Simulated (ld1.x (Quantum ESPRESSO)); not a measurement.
Logarithmic derivatives: einsteinium (Es), PAW

Es, PAW, made with ld1.x (Quantum ESPRESSO) 7.5 (PBEsol, fully relativistic). Core [Xe] 4f14 5d10, reference 5f11 6s2 6p6 6d0 7s0 7p0 (charge +2). Waves: 6s (bound): rcut 1.60, rcutus 1.85 bohr; 7s (bound, empty): rcut 1.60, rcutus 1.85 bohr; 6p (bound): rcut 2.25, rcutus 2.95 bohr; 7p (bound, empty): rcut 2.25, rcutus 2.95 bohr; 6d (bound, empty): rcut 2.40, rcutus 2.75 bohr; 6d channel at 2.4 Ry: rcut 2.40, rcutus 2.75 bohr; 5f (bound): rcut 1.15, rcutus 1.25 bohr; 5f channel at 0.15 Ry: rcut 1.15, rcutus 1.25 bohr. Local part: all-electron potential smoothed inside 2.85 bohr (lloc = -2). Core correction: Bessel-smoothed model core inside 1.25 bohr. Augmentation charge: PSQ, inside the norm-conserving radii.

Open shells are filled in proportion to 2j + 1 (rel_dist='average').

The phase is arctan(r·u′/u) with u = r·R(r), unwrapped; energies in Ry, scanned from -7 to 5 Ry. A pole is an energy at which the radial function vanishes at the test radius. The pseudo phase is shifted by a multiple of π to meet the all-electron one at the reference energy, and phase errors are pseudo minus all-electron; the curves can meet again beyond the range given. Levels narrower than the energy grid can be missing from the lists of poles.

```tsv
channel	radius (bohr)	reference energy (Ry)	poles, all-electron	poles, pseudo	unbroken range about the reference energy with phases within 0.05 rad	phase error 1 Ry above the reference energy (rad)
s	3.19	-1.13	-5.31, 0.44	-5.31, 0.44	below 2.8	-0.000
p1/2	3.19	-0.82	-3.63, 1.41	-3.63, 1.56	below 2.9	+0.009
p3/2	3.19	-0.70	-2.53, 2.36	-2.53, 2.16	below 3.3	-0.013
d3/2	3.19	-0.99	-0.43, 4.43	-0.43, 4.46	the whole range	+0.001
d5/2	3.19	-0.94	-0.28, 4.67	-0.28, 4.70	the whole range	+0.000
f5/2	3.19	-1.46	-1.43, 2.31	-1.43, 2.34	below 3.9	+0.000
f7/2	3.19	-1.33	-1.29, 2.37	-1.29, 2.41	below 4.0	+0.000
```

The ghost test of this file was not conclusive.

Phases in the f7/2 channel:

```tsv
E (Ry)	all-electron	pseudo
-7.00	1.450	1.450
-6.74	1.447	1.447
-6.48	1.445	1.445
-6.22	1.442	1.442
-5.96	1.439	1.439
-5.70	1.436	1.436
-5.44	1.432	1.432
-5.18	1.429	1.429
-4.92	1.425	1.425
-4.66	1.421	1.421
-4.40	1.416	1.416
-4.14	1.411	1.411
-3.88	1.405	1.405
-3.62	1.398	1.398
-3.36	1.391	1.391
-3.10	1.383	1.383
-2.84	1.373	1.373
-2.58	1.361	1.361
-2.32	1.347	1.347
-2.06	1.328	1.328
-1.80	1.299	1.299
-1.54	1.230	1.230
-1.28	-1.621	-1.621
-1.02	-1.827	-1.827
-0.76	-1.890	-1.890
-0.50	-1.957	-1.957
-0.24	-2.054	-2.054
0.02	-2.220	-2.220
0.28	-2.562	-2.562
0.54	-3.261	-3.260
0.80	-3.959	-3.957
1.06	-4.300	-4.298
1.32	-4.467	-4.464
1.58	-4.563	-4.560
1.84	-4.626	-4.623
2.10	-4.673	-4.670
2.36	-4.711	-4.707
2.62	-4.745	-4.738
2.88	-4.776	-4.768
3.14	-4.808	-4.797
3.40	-4.844	-4.828
3.66	-4.888	-4.864
3.92	-4.948	-4.907
4.18	-5.039	-4.967
4.44	-5.209	-5.058
4.70	-5.611	-5.217
4.96	-6.529	-5.560
```

The calculation behind this needed 3.9 s of wall time on one thread (processor not recorded).
